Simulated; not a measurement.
Values are calculated unless marked as measured or tabulated.
Valence configurations of neutral plutonium (all share [Rn]). Level of theory: Dirac Kohn-Sham, PBE, spin-unpolarised, spherical densities, point nucleus; open shells fill j = l - 1/2 first (a radial shooting solver on a logarithmic mesh with Libxc functionals). Energies are relative to 5f6 7s2; eigenvalues in eV.

valence	E (eV)	e(5f5/2)	e(6d3/2)	e(7p1/2)	e(7s1/2)
5f6 7s2	0.000	-2.069	-	-	-3.837
5f6 6d0.5 7s1.5	1.166	-1.727	-1.344	-	-3.698
5f5 6d1 7s2	1.623	-5.161	-2.393	-	-4.305
5f6 7s1 7p1	2.549	-3.162	-	-1.894	-4.504
5f5 7s2 7p1	2.818	-7.400	-	-2.317	-5.376
5f6 6d1.5 7s0.5	3.554	-1.251	-1.110	-	-3.526
5f5 6d1 7s1 7p1	4.431	-6.220	-3.207	-2.070	-4.937
5f5 7s1 7p2	5.931	-8.400	-	-2.755	-5.921
5f3 6d3 7s2	12.250	-12.030	-4.041	-	-4.931

NIST lists [Rn] 5f6 7s2 as the ground configuration; this level of theory agrees among the configurations tried. The energies are those of spherical spin-averaged densities, not of single terms. No valid solution was reached for [Rn] 5f7 7s1.

Cost: 10 timed runs behind this (1 unconverged or failed) lasted 0.3 to 3 s of wall time each (median 0.32 s), on one thread (processor not recorded).
